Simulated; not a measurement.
Program: an electronic-structure code.

The input (input.yaml):

```yaml
crystal:
  periodic: [false, false, false]
  atoms:
    - { symbol: O, position_ang: [0.144209, 1.423996, -0.105774] }
    - { symbol: B, position_ang: [0.246904, 0.149587, 0.342808] }
    - { symbol: O, position_ang: [0.93693, -0.041406, 1.495839] }
    - { symbol: Te, position_ang: [-0.660085, -1.585056, -0.729191] }
    - { symbol: H, position_ang: [-0.347198, 1.553771, -0.920571] }
    - { symbol: H, position_ang: [1.020665, -0.940121, 1.823378] }
    - { symbol: H, position_ang: [-1.280226, -0.62877, -1.952088] }
basis:
  gaussian: { orbitals: def2-SVPD }
hamiltonian:
  xc: b3lyp
neb:
  order_check: false
  images: 4
  f_tol: 0.05
  max_iterations: 8
  climbing: false
  final_atoms:
    - { symbol: H, position_ang: [-0.4150684, -1.81979304, -1.8999723] }
    - { symbol: H, position_ang: [-0.76873054, -2.38258016, 0.37561886] }
    - { symbol: H, position_ang: [-0.47586916, 0.77624378, -0.04161132] }
    - { symbol: Te, position_ang: [-1.59549678, -1.48770969, -0.76647699] }
    - { symbol: O, position_ang: [2.24250231, 1.62369975, 1.28088235] }
    - { symbol: B, position_ang: [1.13692623, 1.59954672, 0.77481305] }
    - { symbol: O, position_ang: [-0.06306465, 1.62259364, 0.23114735] }
  initial_path: idpp
```

Run as:

```bash
$ dft run input.yaml --threads 2 --pin off --max-ram 3072MiB --backend cpu --events-out ev --progress --plain --runs-dir out
```

**Question.** What happens when this is run?

**Answer.** The input was rejected before any iteration.

```
Error: 6 input errors — fix all and re-run
  1. invalid value for `neb.final_atoms`: atom 0 is H but atom 0 of crystal.atoms is O — the final endpoint must list the same atoms in the same order
  2. invalid value for `neb.final_atoms`: atom 1 is H but atom 1 of crystal.atoms is B — the final endpoint must list the same atoms in the same order
  3. invalid value for `neb.final_atoms`: atom 2 is H but atom 2 of crystal.atoms is O — the final endpoint must list the same atoms in the same order
  4. invalid value for `neb.final_atoms`: atom 4 is O but atom 4 of crystal.atoms is H — the final endpoint must list the same atoms in the same order
  5. invalid value for `neb.final_atoms`: atom 5 is B but atom 5 of crystal.atoms is H — the final endpoint must list the same atoms in the same order
  6. invalid value for `neb.final_atoms`: atom 6 is O but atom 6 of crystal.atoms is H — the final endpoint must list the same atoms in the same order
```

Cost: the B3LYP/def2-SVPD path search behind this (7 atoms in its input) lasted 0.03 s of wall time on 2 threads of Arm Neoverse V1. The host was shared with other jobs. The program was a development build.
